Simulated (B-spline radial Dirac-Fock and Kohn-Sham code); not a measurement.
# Compton profile of Cf⁹¹⁺

System: californium as Cf⁹¹⁺, 1s2 2s2 2p3.

Input of the calculation (task.json; shells as n, l, electrons):

```json
{"items": [{
  "Z": 98,
  "q": 91,
  "cfg": [[1, 0, 2], [2, 0, 2], [2, 1, 3]],
  "A": 251,
  "rrms": 5.8435,
  "do": ["scatter"],
  "s": [0.0, 0.05, 0.1, 0.15, 0.2, 0.25, 0.3, 0.35, 0.4, 0.45, 0.5, 0.6, 0.7, 0.8, 0.9, 1.0, 1.1, 1.2, 1.4, 1.6, 1.8, 2.0, 2.5, 3.0, 3.5, 4.0, 5.0, 6.0],
  "pz": [0, 0.1, 0.2, 0.3, 0.4, 0.5, 0.6, 0.8, 1.0, 1.2, 1.4, 1.6, 1.8, 2.0, 2.5, 3.0, 4.0, 5.0, 7.0, 10.0, 15.0, 20.0, 30.0, 40.0, 60.0, 100.0],
  "hv_scatter": [5000, 8047.8, 17479.3, 20000, 100000, 200000, 500000, 1000000]
}]}
```

Launch: `python xray_run.py task.json out`

Model: the impulse approximation on Dirac-Fock orbitals of the configuration average with a finite nucleus. Program: a radial atomic solver. pz is in atomic units of momentum; subshell profiles are per electron, for a selection of subshells; open shells are spread over both j values by their weights.

| pz | J total | J 2s1/2 | J 2p1/2 | J 2p3/2 |
| --- | --- | --- | --- | --- |
| 10 | 0.08814 | 0.0186 | 0.0111 | 0.0134 |
| 15 | 0.07712 | 0.0141 | 0.0107 | 0.0127 |
| 20 | 0.06471 | 0.00966 | 0.0101 | 0.0115 |
| 30 | 0.04218 | 0.00359 | 0.00795 | 0.00803 |
| 40 | 0.02698 | 0.00121 | 0.00551 | 0.00474 |
| 60 | 0.01280 | 0.000582 | 0.00219 | 0.00134 |
| 100 | 0.004369 | 0.000393 | 0.000360 | 0.000120 |

**Question.** What is the peak value J(0), and which subshell contributes most to it?

**Answer.** J(0) = 0.09853. The 2s1/2 subshell gives the largest part, 48 %.

Mean momentum ⟨p⟩ by subshell (a.u.): 1s1/2 127, 2s1/2 46.3, 2p1/2 59.3, 2p3/2 46.1.
